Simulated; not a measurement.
All-electron atom: the californium ion Cf2+ in [Rn] 5f10.

Method: scalar-relativistic Kohn-Sham, XLYP, spin-polarised, spherical densities, finite nucleus; open shells are filled with parallel spins first (spin-orbit coupling, left out, can overturn this in heavy ions); Fermi nuclear charge, rms radius 5.84 fm (estimated from 0.836 A^(1/3) + 0.57 fm); computed with a radial shooting solver on a logarithmic mesh with Libxc functionals.

Energy parts (hartree):
part                       energy
total                 -32915.1761
kinetic                39788.8447
electron-nucleus      -84264.7628
Hartree                12093.1510
exchange-correlation    -532.4089

Orbitals (lengths in bohr, moments of r in powers of bohr; r(max) is where P^2 peaks):
orbital	occ.	eigenvalue (hartree)	<r^4>	r(max)
1s up	1	-4980.207	1.389e-07	0.007212
1s down	1	-4980.207	1.389e-07	0.007212
2s up	1	-954.9434	0.00001840	0.04370
2s down	1	-954.9428	0.00001840	0.04370
2p up	3	-774.8589	0.00001794	0.03806
2p down	3	-774.8583	0.00001794	0.03806
3s up	1	-246.2951	0.0006470	0.1242
3s down	1	-246.2763	0.0006469	0.1242
3p up	3	-197.0245	0.0008120	0.1286
3p down	3	-197.0047	0.0008119	0.1286
3d up	5	-158.2850	0.0006329	0.1055
3d down	5	-158.2694	0.0006328	0.1055
4s up	1	-65.35858	0.01265	0.2757
4s down	1	-65.34662	0.01265	0.2757
4p up	3	-49.30142	0.01817	0.2978
4p down	3	-49.29158	0.01816	0.2978
4d up	5	-34.55541	0.02241	0.3003
4d down	5	-34.54441	0.02239	0.3003
4f up	7	-19.45471	0.02338	0.2576
4f down	7	-19.43695	0.02333	0.2577
5s up	1	-15.29400	0.2109	0.5637
5s down	1	-15.23673	0.2097	0.5632
5p up	3	-10.18638	0.3555	0.6299
5p down	3	-10.11288	0.3536	0.6291
5d up	5	-5.20233	0.6955	0.7042
5d down	5	-5.11652	0.6940	0.7030
5f up	7	-0.70424	6.547	0.8715
5f down	3	-0.62367	7.934	0.8715
6s up	1	-2.61783	5.139	1.186
6s down	1	-2.54291	5.290	1.189
6p up	3	-1.43183	13.94	1.440
6p down	3	-1.37909	14.77	1.450

The highest occupied level is 5f down at -16.971 eV. Summed over all electrons, <r^2> = 54.25 bohr^2, which gives a Langevin (diamagnetic) susceptibility term of -43 x 10^-6 cm^3/mol. The spin density at the nucleus is -13.33 e/bohr^3 (1s 0.02, 2s -2.23, 3s -16.44, 4s 15.79, 5s -57.96, 6s 47.49). For comparison, the ionisation energy in NIST's Atomic Spectra Database is 22.4 eV (semi-empirical). In exact Kohn-Sham theory the highest level is minus the ionisation energy, but local and semilocal functionals leave it too shallow, through self-interaction and a potential that decays too fast; potentials with the right tail come closer. Spin moment in Bohr magnetons: 4.

The calculation behind this took 0.47 s on one thread (processor not recorded).
